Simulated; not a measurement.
`OC1(S)C[SiH2]1` → `S[SiH]1CCO1`  (isomerisation)

Isolated molecules relaxed with PBE0-D4/def2-TZVP; ΔE leaves out vibrations. CBS: MP2 limit from def2 TZ/QZ plus the TZ coupled-cluster correction, frozen cores. Functionals use def2-TZVPP. B3LYP here is the variant with VWN-RPA as its local correlation; programs differ in this. Each species was taken in one conformer, which may not be the lowest.

`OC1(S)C[SiH2]1`:

Z-matrix (Å, degrees):
```
C
S 1 1.793
C 1 1.545 2 110.6
O 1 1.389 2 116.2 3 136.3
Si 1 1.861 2 118.1 3 -72.2
H 2 1.344 1 97.4 3 154.7
H 3 1.087 1 112.8 2 138.9
H 3 1.085 1 118.1 2 2.9
H 4 0.966 1 107.9 2 -59.7
H 5 1.476 1 118.7 2 -5.9
H 5 1.478 1 119.1 2 -156.5
```

`S[SiH]1CCO1`:

```xyz
11

S     1.477    1.186    1.838
Si    0.883    0.052    0.138
C    -0.791   -0.775    0.235
C    -1.112    0.176   -0.937
O     0.142    0.885   -1.096
H     2.788    1.067    1.578
H     2.083   -0.706   -0.297
H    -1.375   -0.595    1.136
H    -0.832   -1.834   -0.016
H    -1.908    0.890   -0.714
H    -1.354   -0.347   -1.866
```

| level | ΔE (kJ/mol) | difference from CCSD(T)/CBS |
| --- | --- | --- |
| PBE-D4 | -258.8 | 20.7 |
| r2SCAN-D4 | -274.4 | 5.1 |
| PBE0-D4 | -272.1 | 7.4 |
| B3LYP-D4 | -274.6 | 4.9 |
| ωB97X-V | -279.6 | -0.1 |
| ωB97M-V | -278.5 | 1.0 |
| B2PLYP | -281.2 | -1.7 |
| PBE | -260.1 | 19.4 |
| r2SCAN | -274.6 | 4.9 |
| PBE0 | -273.1 | 6.4 |
| B3LYP | -277.0 | 2.5 |
| HF/def2-TZVPP | -307.9 | -28.4 |
| MP2/def2-TZVPP | -282.6 | -3.1 |
| SCS-MP2/def2-TZVPP | -285.7 | -6.2 |
| CCSD/def2-TZVPP | -286.1 | -6.6 |
| CCSD(T)/def2-TZVPP | -280.7 | -1.2 |
| HF/def2-QZVPP | -308.4 | -28.9 |
| MP2/def2-QZVPP | -282.1 | -2.6 |
| SCS-MP2/def2-QZVPP | -285.6 | -6.1 |
| HF/CBS(def2) | -308.5 | -29.0 |
| MP2/CBS(def2) | -281.3 | -1.8 |
| CCSD/CBS(def2) | -284.9 | -5.4 |
| CCSD(T)/CBS | -279.5 | 0 |

Largest T1 diagnostic among the species: 0.012.

From PBE to PBE0 (25 % exact exchange), in def2-TZVPP and without D4, ΔE moves by −13.0 kJ/mol. In def2-TZVPP, CCSD(T) changes the Hartree–Fock value by +27.2 kJ/mol (the triples alone add +5.4 kJ/mol) and MP2 changes it by +25.3 kJ/mol.

CCSD(T)/CBS has its own doubt, a few kJ/mol and more with outer-core shells, so smaller differences from it don't rank the levels.

Wall times of runs on species here (11 atoms): PBE-D4/def2-TZVPP single point (2 runs), 2.2 to 3 s each; B3LYP-D4/def2-TZVPP single point (2 runs), 3.9 to 6 s each; wB97X-V/def2-TZVPP single point (2 runs), 6.5 to 9 s each; wB97M-V/def2-TZVPP single point (2 runs), 8.5 to 14 s each; PBE0-D4/def2-TZVP relaxation (2 runs), 34 to 43 s each; PBE0-D4/def2-TZVP vibrational analysis, 3.1 min. They ran on 4 threads of Arm Neoverse V2 or Intel Xeon at 2.6 GHz. The hosts were shared, and the program was a development build.
